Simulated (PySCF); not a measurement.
Intended: H₃Si, charge +1, singlet, at a GFN2-xTB geometry (a state made from the parent by changing its charge), HF/STO-3G (PySCF).

Input for PySCF:
```python
from pyscf import gto, scf

mol = gto.M(
    atom='''
Si
H  1 1.464914
H  1 1.464914 2 120.000000
H  1 1.464914 1 120.000000 2 180.000000
''',
    basis='sto-3g',
    charge=1,
    spin=0,
    verbose=4,
)

mf = scf.RHF(mol)
mf.kernel()
```

What the program printed (banner, timings and long lists left out):

```
number of NR cGTOs = 12
basis = sto-3g
ecp = {}

******** <class 'pyscf.scf.hf.RHF'> ********
method = RHF
initial guess = minao
damping factor = 0
level_shift factor = 0
DIIS = <class 'pyscf.scf.diis.CDIIS'>
diis_start_cycle = 1
diis_space = 8
diis_damp = 0
SCF conv_tol = 1e-09
SCF conv_tol_grad = None
SCF max_cycles = 50
direct_scf = True
direct_scf_tol = 1e-13
Set gradient conv threshold to 3.16228e-05
Initial guess from minao.
site-packages/pyscf/lib/linalg_helper.py:1407: UserWarning: site-packages/pyscf/scf/addons.py:379: matrix a is not strictly positive definite
  warnings.warn('%s:%s: matrix a is not strictly positive definite' %
Traceback (most recent call last):
  File "site-packages/pyscf/lib/linalg_helper.py", line 1401, in cho_solve
  File "site-packages/scipy/linalg/_basic.py", line 300, in solve
  File "site-packages/scipy/linalg/_basic.py", line 84, in _format_emit_errors_warnings
numpy.linalg.LinAlgError: A singular matrix detected: slice(s) [0] are singular.

During handling of the above exception, another exception occurred:

Traceback (most recent call last):
  File "input.py", line 17, in <module>
  File "<string>", line 2, in kernel
  File "site-packages/pyscf/scf/hf.py", line 2099, in scf
  File "site-packages/pyscf/scf/hf.py", line 127, in kernel
  File "site-packages/pyscf/scf/hf.py", line 2491, in get_init_guess
  File "site-packages/pyscf/scf/hf.py", line 2047, in get_init_guess
  File "site-packages/pyscf/scf/hf.py", line 1948, in init_guess_by_minao
  File "site-packages/pyscf/scf/hf.py", line 483, in init_guess_by_minao
  File "site-packages/pyscf/scf/addons.py", line 379, in project_mo_nr2nr
  File "site-packages/pyscf/lib/linalg_helper.py", line 1409, in cho_solve
  File "site-packages/scipy/linalg/_basic.py", line 300, in solve
  File "site-packages/scipy/linalg/_basic.py", line 84, in _format_emit_errors_warnings
numpy.linalg.LinAlgError: A singular matrix detected: slice(s) [0] are singular.
```

Task: What went wrong, and how is it mended?

Result: Row 4 names one atom for both the bond and the angle. The program stops before any SCF cycle: `numpy.linalg.LinAlgError: A singular matrix detected: slice(s) [0] are singular.`. Mend: name two different atoms.
```diff
 H  1 1.464914 2 120.000000
-H  1 1.464914 1 120.000000 2 180.000000
+H  1 1.464914 3 120.000000 2 180.000000
 ''',
```
The mended run converges to -287.08573 Eh.
